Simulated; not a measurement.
GaMe2(nPr) (C₅H₁₃Ga), relaxed as a singlet with RKS PBE0-D4/def2-SVP, starting from the GFN2-xTB geometry. Force threshold 0.02 eV/Å.

Start:

Cartesian coordinates in Å:
```
C -2.898 0.448 0.021
C -0.269 2.677 0.791
C 0.400 -0.822 0.550
C 1.202 -0.892 -0.758
C 2.202 -2.044 -0.754
Ga -0.925 0.760 0.479
H -3.034 -0.442 -0.599
H -3.314 1.305 -0.516
H -3.494 0.309 0.928
H -0.066 3.179 -0.159
H 0.651 2.704 1.382
H -1.028 3.267 1.313
H -0.133 -1.770 0.696
H 1.099 -0.718 1.390
H 1.739 0.053 -0.908
H 0.514 -1.015 -1.603
H 1.688 -2.993 -0.617
H 2.750 -2.082 -1.693
H 2.918 -1.923 0.057
```

```csv
step,energy (eV),largest force component (eV/Å),SCF passes
1,-57751.5538,1.045,16
2,-57751.6889,0.404,19
3,-57751.7012,0.085,19
4,-57751.7023,0.017,19
```

Force components are those of the run's own axes.

End:

```xyz
19

C    -2.8269    0.4542    0.0275
C    -0.2797    2.5946    0.7877
C     0.3507   -0.7646    0.5239
C     1.1870   -0.8697   -0.7562
C     2.1844   -2.0216   -0.7420
Ga   -0.9248    0.7544    0.4690
H    -2.9739   -0.4450   -0.5902
H    -3.2753    1.3182   -0.4865
H    -3.3944    0.3030    0.9623
H    -0.0936    3.0836   -0.1847
H     0.6614    2.6234    1.3571
H    -1.0319    3.2048    1.3115
H    -0.1979   -1.7088    0.6865
H     1.0244   -0.6397    1.3908
H     1.7345    0.0755   -0.9265
H     0.5230   -0.9858   -1.6327
H     1.6695   -2.9878   -0.6145
H     2.7671   -2.0724   -1.6760
H     2.8964   -1.9164    0.0929
```

By distances, no bond broke or formed. The bond that changes most is C3–Ga6, from 2.06 to 1.98 Å (atoms count from 1).

No frequencies were taken in this run, so the end may be a saddle point.

Hardware: 4 threads of Arm Neoverse V2 on a shared host. Wall time 15 s.
